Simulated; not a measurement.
Reaction (redistribution): `O[SiH2]CS` + `BCB(C)C` → `BC[SiH2]O` + `CB(C)CS`

Computed with an electronic-structure code on PBE0-D4/def2-TZVP structures; ΔE is electronic, products minus reactants. CBS: MP2 limit from def2 TZ/QZ plus the TZ coupled-cluster correction, frozen cores. DFT in def2-TZVPP. Each species was taken in one conformer, which may not be the lowest. Close contacts that the SMILES don't draw, and that count in the energies: S···B 2.35 Å in `CB(C)CS`.

Question: Is it downhill or uphill in electronic energy at CCSD(T)/CBS, and by how much? (An estimate is asked.)

Answer: the program gave: Downhill: ΔE = -7.4 kJ/mol.

Question: What do these levels give: r2SCAN-D4, ωB97X-V, ωB97M-V, HF/def2-TZVPP, MP2/def2-TZVPP, SCS-MP2/def2-TZVPP, CCSD/def2-TZVPP, HF/def2-QZVPP, MP2/def2-QZVPP, SCS-MP2/def2-QZVPP, HF/CBS(def2), MP2/CBS(def2)? (Estimate.)

Answer: the program gave: r2SCAN-D4 -8.8, ωB97X-V -3.8, ωB97M-V -6.2, HF/def2-TZVPP 3.3, MP2/def2-TZVPP -12.9, SCS-MP2/def2-TZVPP -10.0, CCSD/def2-TZVPP -7.2, HF/def2-QZVPP 3.9, MP2/def2-QZVPP -11.3, SCS-MP2/def2-QZVPP -8.3, HF/CBS(def2) 4.0, MP2/CBS(def2) -10.4 kJ/mol.

Largest T1 diagnostic among the species: 0.011.

In def2-TZVPP, CCSD(T) changes the Hartree–Fock value by −13.2 kJ/mol (the triples alone add −2.7 kJ/mol) and MP2 changes it by −16.2 kJ/mol.

Wall times of runs on species here (10 to 15 atoms): PBE0-D4/def2-TZVPP single point (4 runs), 2.9 to 3.6 s each; CCSD(T)/def2-TZVPP single point (4 runs), 94 s to 15 min each. They ran on 2 to 4 threads of various AMD EPYC and Arm Neoverse processors. The hosts were shared, and the program was a development build.
